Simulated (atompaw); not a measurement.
**Building the PAW (atompaw) potential for Tl (Z = 81) (LDA (PW92), scalar-relativistic).**

The input file (atompaw 4.2.0.5):

```
Tl 81
LDA-PW scalarrelativistic loggrid 2001 logderivrange -3 5 201
6 6 5 4 0 0
6 1 0.75
0 0 0
c
c
c
c
c
v
c
c
c
c
v
c
c
c
c
2
2.35 2.20 1.85 1.85
y
3.9
n
y
0.05
n
y
0.35
y
0.85
n
custom polynom2 7 10 vanderbiltortho sinc
3 0 troulliermartins
2.00
2.35
2.25
2.35
2.35
2.35
PWSCFOUT
UPFDX 0.0125d0 UPFXMIN -7.d0 UPFZMESH 81.d0
END
```

Command:

```bash
atompaw < Tl.input > Tl.log
```

Resulting log (summary file):

```
[... start of the log left out ...]
   Valence                  :     -736.60261526355623

 PAW parameters:
       lmax =            2
         rc =    2.3642920688436675
        irc =         1489
   rc_shape =    2.2071377266959438
    rc_vloc =    1.8584455786416632
    rc_core =    1.8584455786416632
   Vloc: Norm-conserving Troullier-Martins with l= 3;e=   0.0000E+00
   Projector type: improved polynomial pseudization + Vanderbilt ortho.
   Sinc^2 compensation charge shape zeroed at   2.2071E+00

 Number of basis functions     6
 No.   n  nodes  l      Energy         Cp coeff         Occ
  1    6    5    0   -0.8380181E+00  0.4822408E+01  0.2000000E+01
  2  999    6    0    0.3900000E+01  0.7230883E-01  0.0000000E+00
  3    6    4    1   -0.2880132E+00  0.2467366E+05  0.7500000E+00
  4  999    5    1    0.5000000E-01  0.4644918E+04  0.0000000E+00
  5  999    3    2    0.3500000E+00  0.3830603E+02  0.0000000E+00
  6  999    4    2    0.8500000E+00  0.2654416E+02  0.0000000E+00

 Eigenvalues of overlap operator (in the basis of projectors):
    1       -2.36381043E-02
    2        1.76683426E-01
    3        9.60823810E+00
    4        2.94996159E+01
    5        7.61306424E+03
    6        1.18460911E+10

The overlap operator has at least one negative eigenvalue!
It might be not positive definite...
Program is stopping.
This probably means that your projectors are too similar
or that your PAW basis is incomplete.
Advice: try to change your input parameters (f.i. : reference energies).
```

The run stopped because the overlap operator built from these waves and projectors is not positive definite.

The run took about 9.2 s on one core of a shared server CPU.
